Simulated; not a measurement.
Species: I+. Configuration: [Kr] 4d10 5s1 5p4 6s1 (not the ground configuration). Method: scalar-relativistic Kohn-Sham, B86b exchange with PBE correlation, spin-unpolarised, spherical densities, finite nucleus; Fermi nuclear charge, rms radius 4.75 fm; computed with a radial shooting solver on a logarithmic mesh with Libxc functionals.

Radial electron density D(r) = 4 pi r^2 rho(r):

```
   r/bohr * D(r) (the largest magnitude, 88.7, reaches the edge; | marks zero)
 0.002078 |   *
 0.002839 |      *
 0.003879 |          *
 0.005341 |                *
 0.007297 |                       *
 0.009969 |                                *
  0.01362 |                                       *
  0.01861 |                                          *
  0.02562 |                                        *
    0.035 |                                    *
  0.04782 |                                       *
  0.06533 |                                                 *
  0.08925 |                                                      *
   0.1229 |                                            *
   0.1679 |                                      *
   0.2294 |                                             *
   0.3134 |                                     *
   0.4316 |                 *
   0.5896 |               *
   0.8055 |               *
      1.1 |       *
    1.503 |  *
     2.07 | *
    2.828 |*
    3.864 *
    5.279 *
    7.212 *
    9.932 *
```

D(r) has 4 maxima, at r = 0.0191, 0.0844, 0.243, 0.697 bohr, and minima at 0.0370, 0.160, 0.511 bohr, inside which lie 1.98, 11.21, 28.97 electrons.

Time and hardware: the calculation behind this needed 0.18 s of wall time on one thread (processor not recorded).
